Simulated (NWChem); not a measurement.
```tsv
	SMILES	formula	geometry optimised at
A	[O](C)[Be][Cl]	CH3BeClO	PBE0/def2-SVP
B	[SiH3][SnH]	SnSiH4, singlet	PBE0/def2-SVP
C	[Be]([O]C)[F]	CH3BeFO	PBE0/def2-SVP
D	[SeH][CdH]	CdH2Se	PBE0/def2-SVP
```

Problem. Rank by vertical ionisation energy (ΔSCF), lowest first, as NWChem gives it at PBE/def2-SVP; def2 core potentials past Kr. Flexible species stand in one conformer each, which need not be the lowest.

Solution. B (8.33 eV), D (8.97 eV), A (10.20 eV), C (10.68 eV)
